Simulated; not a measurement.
All-electron atom: N3+ in [He] 2p2 (not the ground configuration). Calculated with a radial shooting solver on a logarithmic mesh with Libxc functionals: scalar-relativistic Kohn-Sham, PBEsol, spin-polarised, spherical densities, finite nucleus; open shells are filled with parallel spins first; Fermi nuclear charge, rms radius 2.5582 fm.

Local quantities along the radius. ELF = 1/(1 + alpha^2) is the electron localisation function; alpha = (tau - tau_W)/tau_unif compares the Pauli kinetic energy density with that of the uniform gas (summed over spins); s = |grad rho|/(2 (3 pi^2)^(1/3) rho^(4/3)) is the reduced gradient. tau is taken from the large components.

r (bohr)	ELF	alpha	s
0.01181	1.000	0.003128	0.4167
0.0131	1.000	0.003202	0.4185
0.01442	1.000	0.003280	0.4204
0.01587	1.000	0.003369	0.4227
0.01761	1.000	0.003479	0.4254
0.01939	1.000	0.003596	0.4284
0.02151	1.000	0.003741	0.4320
0.02368	1.000	0.003895	0.4359
0.02628	1.000	0.004089	0.4405
0.02892	1.000	0.004297	0.4454
0.03184	1.000	0.004538	0.4508
0.03533	1.000	0.004845	0.4575
0.03889	1.000	0.005180	0.4644
0.04315	1.000	0.005612	0.4728
0.0475	1.000	0.006090	0.4815
0.0527	1.000	0.006716	0.4922
0.05801	1.000	0.007421	0.5033
0.06386	1.000	0.008282	0.5158
0.07085	1.000	0.009445	0.5310
0.07799	1.000	0.01080	0.5470
0.08654	1.000	0.01267	0.5667
0.09526	1.000	0.01491	0.5874
0.1057	1.000	0.01812	0.6130
0.1164	1.000	0.02208	0.6399
0.1281	0.999	0.02742	0.6706
0.1421	0.999	0.03548	0.7089
0.1564	0.998	0.04604	0.7493
0.1736	0.996	0.06267	0.7997
0.1911	0.993	0.08541	0.8528
0.212	0.985	0.1227	0.9181
0.2334	0.970	0.1757	0.9856
0.2569	0.938	0.2565	1.059
0.285	0.867	0.3922	1.141
0.3138	0.747	0.5812	1.213
0.3482	0.568	0.8717	1.272
0.3832	0.407	1.208	1.292
0.4252	0.289	1.570	1.254
0.4681	0.239	1.784	1.155
0.5152	0.235	1.803	1.011
0.5717	0.272	1.637	0.8512
0.6293	0.333	1.416	0.7422
0.6983	0.411	1.196	0.6881
0.7686	0.479	1.044	0.6949
0.8529	0.534	0.9343	0.7511
0.9388	0.566	0.8760	0.8386
1.033	0.580	0.8515	0.9567
1.147	0.575	0.8592	1.122
1.262	0.553	0.8989	1.316
1.401	0.508	0.9838	1.587
1.542	0.446	1.113	1.914
1.711	0.360	1.335	2.386
1.883	0.268	1.653	2.978
2.073	0.178	2.150	3.795
2.3	0.098	3.032	5.072
2.532	0.049	4.428	6.830
2.809	0.019	7.185	9.786
3.092	0.007	12.12	14.16
3.431	0.002	23.41	22.08
3.777	0.000	47.17	34.79

On this mesh the ELF has minima near r = 0.52 bohr, which separate the shells, and maxima near 1.0 (0.58).

The calculation behind this took 0.06 s (wall time) on one thread (processor not recorded).
